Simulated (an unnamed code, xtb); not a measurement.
## Isomers of C4H3FOS in order of energy

8 gas-phase structures of C4H3FOS, from a drawn sample of its isomers (lower ones may exist). Each was relaxed with GFN2-xTB:

A. `FC1=CC(=S)OC1`, a singlet
B. `Fc1occc1S`, a singlet
C. `Fc1ccc(S)o1`, a singlet
D. `Fc1cocc1S`, a singlet
E. `FC1=CCC(=S)O1`, a singlet
F. `Oc1ccc(F)s1`, a singlet
G. `O=C1C=CS[C@@H]1F`, a singlet
H. `Oc1sccc1F`, a singlet

Problem. Make a reasoned guess at their ranking by r2SCAN-D4/def2-SVP single-point energy.

Solution. Calculated order at r2SCAN-D4/def2-SVP: H (0.000), G (0.034), A (0.041), F (0.142), E (0.183), C (0.206), B (0.260), D (0.386) eV. Less than 1 kcal/mol parts H and G; G and A; F and E; E and C, so the order within those pairs means little.

Energies above the lowest of each column, in eV; the last columns are at B3LYP/def2-SVP geometries and were run for some of them only (a dash: not run or not comparable):

```
structure  GFN2-xTB  HF/STO-3G  r2SCAN-D4/def2-SVP  B3LYP/def2-SVP  CCSD(T)/def2-SVP + ΔMP2/def2-TZVPP
        H     0.191      0.282               0.000           0.015                               0.000
        G     0.557      0.305               0.034           0.000                               0.015
        A     0.253      0.460               0.041           0.031                               0.210
        F     0.203      0.322               0.142           0.155                               0.147
        E     0.219      0.400               0.183           0.159                                   –
        C     0.000      0.000               0.206           0.041                               0.233
        B     0.094      0.111               0.260               –                                   –
        D     0.132      0.252               0.386               –                                   –
```

CCSD(T)/def2-SVP + ΔMP2/def2-TZVPP puts H lowest of those it was run on, with G within 1 kcal/mol; GFN2-xTB picks C, HF/STO-3G picks C. CCSD(T)/def2-SVP + ΔMP2/def2-TZVPP orders those it was run on as H (0.000), G (0.015), F (0.147), A (0.210), C (0.233) eV. Less than 1 kcal/mol parts H and G; A and C, so the order within those pairs means little. Flexible structures stand in one conformer each, not always the lowest. Frequencies (GFN2-xTB) were run for A, C, F, G, H alone. The ΔMP2 step shifts differences by up to 0.222 eV, which makes them less sure. ΔMP2 is the change of the MP2 energy from the smaller to the larger basis.

Over these structures GFN2-xTB departs from r2SCAN-D4/def2-SVP by 0.197 eV on average once a common shift is removed. The r2SCAN-D4/def2-SVP energy: about 2.5 s on a shared host (unnamed code).

Hardware used for the timed runs behind this: 2 threads of Arm Neoverse V1. The machines were shared, and the unnamed code was a development build.
